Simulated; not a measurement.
Species: 3-fluorocyclobutan-1-one, C4H5FO (charge 0, singlet). SMILES: O=C1CC(F)C1
Coordinates optimised at B3LYP-D3(BJ)/def2-TZVP:
```
C
F 1 1.3862
H 1 1.0892 2 107.59
C 1 1.5448 3 114.61 2 128.27
H 4 1.0891 1 118.54 3 -11.05
H 4 1.0925 5 109.39 1 129.02
C 4 1.5325 5 116.82 6 128.10
O 7 1.1944 4 133.92 5 -45.57
C 7 1.5325 8 133.92 4 -174.55
H 9 1.0891 7 116.82 8 45.57
H 9 1.0925 10 109.39 7 128.10
```
Charge 0, spin multiplicity 1.

Property: atomisation energy (electronic, to ground-state atoms), in kcal/mol. Valence correlation only, unless marked. UHF or UKS for open shells. Spin-orbit coupling is left out. Non-relativistic. The coupled-cluster limit lacks core correlation, which all-electron functionals hold. Basis-set limits of correlation are two-point, X^-3; Hartree-Fock from the larger set. The bracket is a focal-point correction in the basis named.

```csv
level,program,atomisation energy (kcal/mol),minus last row
BLYP/def2-TZVPD,unnamed code,1123.5,-6.8
PBE0/def2-SVP,unnamed code,1156.8,26.5
r2SCANh-D4/def2-TZVPD,unnamed code + dftd4,1128.0,-2.3
RI-MP2/cc-pVTZ,unnamed code,1130.8,0.5
SCS-MP2/6-31G,unnamed code,963.1,-167.2
CCSD(T) with core electrons/cc-pwCVTZ,unnamed code,1106.1,-24.2
"RI-MP2/CBS(cc-pVTZ,cc-pVQZ)+[CCSD(T)-MP2]/cc-pVTZ",unnamed code,1130.3,0.0
```
